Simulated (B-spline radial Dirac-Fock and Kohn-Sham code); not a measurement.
## Form factor and incoherent scattering function of Au²¹⁺

System: gold as Au²¹⁺, configuration 1s2 2s2 2p6 3s2 3p6 3d10 4s2 4p6 4d10 4f12.

Input file task.json (cfg lists n, l and occupation; rrms is the nuclear radius in fm):

```json
{"items": [{
  "Z": 79,
  "q": 21,
  "cfg": [[1, 0, 2], [2, 0, 2], [2, 1, 6], [3, 0, 2], [3, 1, 6], [3, 2, 10], [4, 0, 2], [4, 1, 6], [4, 2, 10], [4, 3, 12]],
  "A": 197,
  "rrms": 5.4371,
  "do": ["scatter"],
  "s": [0.0, 0.07, 0.09, 0.11, 0.13, 0.17, 0.2, 0.25, 0.31, 0.38, 0.46, 0.57, 0.7, 0.86, 1.06, 1.3, 1.6, 1.97, 2.42, 2.98, 3.66, 4.5, 5.54],
  "pz": [0, 0.1, 0.2, 0.3, 0.4, 0.5, 0.6, 0.8, 1.0, 1.2, 1.4, 1.6, 1.8, 2.0, 2.5, 3.0, 4.0, 5.0, 7.0, 10.0, 15.0, 20.0, 30.0, 40.0, 60.0, 100.0],
  "hv_scatter": [2000, 5000, 8047.8, 10000, 20000, 30000, 200000, 1000000]
}]}
```

Command: `python xray_run.py task.json out`

The computed values come from an atomic code on a B-spline grid: relativistic Hartree-Fock (Dirac-Fock) wave functions, averaged over the configuration. f₀ is the Fourier transform of the spherical electron density, S the Waller-Hartree incoherent function, and s = sin θ/λ.

| s (Å⁻¹) | f₀ | S |
| --- | --- | --- |
| 0 | 58.000 | 0.000 |
| 0.07 | 57.733 | 0.199 |
| 0.09 | 57.560 | 0.328 |
| 0.11 | 57.345 | 0.488 |
| 0.13 | 57.088 | 0.677 |
| 0.17 | 56.455 | 1.143 |
| 0.2 | 55.878 | 1.561 |
| 0.25 | 54.739 | 2.379 |
| 0.31 | 53.105 | 3.527 |
| 0.38 | 50.891 | 5.041 |
| 0.46 | 48.056 | 6.919 |
| 0.57 | 43.844 | 9.605 |
| 0.7 | 38.772 | 12.740 |
| 0.86 | 32.935 | 16.350 |
| 1.06 | 26.882 | 20.398 |
| 1.3 | 21.699 | 24.677 |
| 1.6 | 17.763 | 29.348 |
| 1.97 | 14.988 | 34.169 |
| 2.42 | 12.560 | 38.649 |
| 2.98 | 9.863 | 42.558 |
| 3.66 | 7.335 | 45.834 |
| 4.5 | 5.586 | 48.679 |
| 5.54 | 4.564 | 51.130 |

f₀ starts at the number of electrons, 58, and has fallen to half at s ≈ 0.99 Å⁻¹. The sum of ⟨r²⟩ over the electrons is 7.412 bohr².
